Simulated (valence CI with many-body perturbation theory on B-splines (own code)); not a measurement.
# From CI to CI+MBPT in Hs25+

Calculated by valence CI with perturbative core correlation (CI+MBPT): five valence electrons over a frozen Dirac-Fock core [Xe] 4f14 5d10, radial functions for each j: 7 s, 7 p, 7 d, 7 f, 4 g, 2 h, with the one-electron correlation potential Σ1 (screened to all orders), the two-electron term Σ2, the three-electron term Σ3, Breit, model QED; selected single and double excitations, second order for the rest, scaled by the run's own slope (own B-spline code, finite nucleus).

No measured levels were compared; by estimate terms of the open shell hold to a few per cent of their energy, and close levels can change places; configurations with another count of f electrons can be misplaced by thousands of cm⁻¹. Core correlation moves these levels by up to 14000 cm⁻¹, and in measured spectra 5 to 20 % of such shifts remained as error; rates that hang on mixing are uncertain with them. Among the levels kept, up to 360 cm⁻¹ of a level comes from second order outside the variational space, and about a tenth of that is noise between levels of different J, which matters for small intervals. The start configuration was taken from a lighter ion of the sequence.

Each rung adds one term. CI alone is the Dirac-Coulomb CI over the frozen core; QED comes last and gives the full result, which names the levels. Energies are above (5f5/2^3 6s^2) J=9/2 on the same rung, in cm⁻¹.

Levels are named by their leading jj configuration (3d3/2^4 stands for four electrons in 3d with j = 3/2), which in mixed levels can hold well under half, so a name can repeat and another be missing. Letters in brackets count levels of one name in rising energy.

```
                          Level  CI alone     Σ1      Σ2    Σ3  Breit    QED    Full
           (5f5/2^3 6s^2) J=3/2     23304    +54    -726  +276   +268   +5.7   23182
             (5f5/2^4 6s) J=7/2     60635  +2972  -16917  +293  -4611  -5028   37344
           (5f5/2^3 6s^2) J=5/2     38936   +168   -1447  +237   +121    -80   37936
(5f5/2^2 5f7/2 6s^2) J=11/2 [a]     42909  +1183    +965   -12  -1303   +186   43928
             (5f5/2^4 6s) J=9/2     72213  +3034  -15935  +132  -4740  -5033   49672
 (5f5/2^2 5f7/2 6s^2) J=9/2 [a]     56801  +1163    +867  -123  -1174   +176   57711
             (5f5/2^4 6s) J=3/2     84041  +2898  -17182  +592  -4308  -5051   60989
    (5f5/2^2 5f7/2 6s^2) J=13/2     64839  +1370     +38   -17  -1662   +200   64768
 (5f5/2^2 5f7/2 6s^2) J=5/2 [a]     64534  +1224     +96   +82  -1033   +172   65075
             (5f5/2^4 6s) J=5/2     87740  +2945  -16518  +472  -4408  -5048   65184
 (5f5/2^2 5f7/2 6s^2) J=3/2 [a]     63876  +1234    +598  +478   -956   +186   65417
 (5f5/2^2 5f7/2 6s^2) J=7/2 [a]     66789  +1230    +530   -74  -1156   +176   67495
 (5f5/2^2 5f7/2 6s^2) J=7/2 [b]     76411  +1322    -572  +140  -1125   +147   76324
    (5f5/2^2 5f7/2 6s^2) J=15/2     78847  +1390   -1425   -16  -1819   +183   77160
  (5f5/2^3 5f7/2 6s) J=11/2 [a]    100907  +4141  -15435  +307  -5978  -4845   79096
   (5f5/2^3 5f7/2 6s) J=9/2 [a]    105142  +3868  -15569  +138  -5583  -4903   83093
 (5f5/2^2 5f7/2 6s^2) J=5/2 [b]     84942  +1225   -1114  +364   -906   +141   84653
     (5f5/2^2 5f7/2 6s^2) J=1/2     84646  +1285   -1071  +592   -907   +177   84722
 (5f5/2^2 5f7/2 6s^2) J=3/2 [b]     85016  +1263   -1056  +415   -964   +160   84834
(5f5/2^2 5f7/2 6s^2) J=11/2 [b]     87237  +1336   -1467  +302  -1412   +181   86178
       (5f5/2^3 5f7/2 6s) J=1/2    109492  +4046  -16233  +689  -5465  -4861   87668
   (5f5/2^3 5f7/2 6s) J=7/2 [a]    113135  +3952  -15967  +347  -5565  -4878   91024
 (5f5/2^2 5f7/2 6s^2) J=9/2 [b]     93259  +1570   -1284   +81  -1502   +195   92320
   (5f5/2^3 5f7/2 6s) J=3/2 [a]    115199  +4054  -16439  +598  -5544  -4856   93013
  (5f5/2^3 5f7/2 6s) J=13/2 [a]    116198  +4314  -15982  +217  -6323  -4826   93599
   (5f5/2^3 5f7/2 6s) J=5/2 [a]    118350  +4045  -16514  +497  -5612  -4859   95907
    (5f5/2 5f7/2^2 6s^2) J=13/2     99158  +2235   +1035  -106  -2486   +350  100185
  (5f5/2^3 5f7/2 6s) J=15/2 [a]    123957  +4225  -16685  +120  -6382  -4848  100386
   (5f5/2^3 5f7/2 6s) J=9/2 [b]    121892  +4021  -14827  +8.9  -5739  -4899  100457
   (5f5/2^3 5f7/2 6s) J=7/2 [b]    122262  +4126  -15970  +628  -5666  -4846  100533
             (5f5/2^4 6s) J=1/2    125155  +3142  -18145  +541  -4317  -5028  101349
```

The middle columns are the shifts that each term adds.

Problem. How does the ionisation energy move along the ladder, and which term matters most?

Solution. CI alone 627.55, + Σ1 630.34, + Σ2 633.22, + Σ3 633.06, + Breit 632.42, + QED 631.90 eV. The largest step is Σ2, 2.87 eV, with Σ1 about as large (2.79).

Time and hardware: the run behind this took 25 min of wall time on one thread of Intel Xeon at 2.3 GHz. The host was shared with other jobs, which can slow a run.
